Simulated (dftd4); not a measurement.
H$_{3}$Si, charge +1, singlet, geometry from GFN2-xTB (a state made from the parent by changing its charge); D4 for wb97x (dftd4).

Input for dftd4:
```
$ dftd4 mol.xyz --func wb97x --charge 1 --json dftd4.json --noedisp --grad

# file mol.xyz
4

Si     0.00000000    -0.00000000    -0.00000000
H     -0.00225122     1.46487536    -0.01035909
H      1.26905148    -0.73079251    -0.03772063
H     -1.26680026    -0.73408285     0.04807972
```

Q: Predict the main parts of the log of this dftd4 run.

A: 
```
                    ____  _____ _____     ____  _  _
      -------------|  _ \|  ___|_   _|---|  _ \| || |------------
     |             | | | | |_    | | ___ | | | | || |_           |
     |             | |_| |  _|   | ||___|| |_| |__   _|          |
     |             |____/|_|     |_|     |____/   |_|            |
     |             ===================================           |
     |            E. Caldeweyher, S. Ehlert & S. Grimme          |
     |          Mulliken Center for Theoretical Chemistry        |
     |                    University of Bonn                     |
      -----------------------------------------------------------

Rational (Becke-Johnson) damping: wb97x-D4-ATM
---------------------
  s6         1.0000
  s8         0.5093
  s9         1.0000
  a1         0.0662
  a2         5.4487
 alp        16.0000
--------------------

Dispersion energy:      -1.5855443284364E-03 Eh

Gradient norm:           1.2151312942528E-06 Eh/a0
--------------------------------------------------
     #    Z           dE/dx      dE/dy      dE/dz
--------------------------------------------------
     1   14 Si    3.620E-13  2.868E-13 -1.429E-14
     2    1 H    -1.078E-09  7.015E-07 -4.961E-09
     3    1 H     6.078E-07 -3.500E-07 -1.806E-08
     4    1 H    -6.067E-07 -3.516E-07  2.303E-08
--------------------------------------------------

Virial:
--------------------------------------------------
      component           x          y          z
--------------------------------------------------
          x       2.910E-06 -7.004E-10 -9.842E-08
          y      -7.004E-10  2.913E-06 -2.073E-08
          z      -9.842E-08 -2.073E-08  3.477E-09
--------------------------------------------------

[Info] Dispersion results written to 'dftd4.txt'
[Info] JSON dump of results written to 'dftd4.json'
```
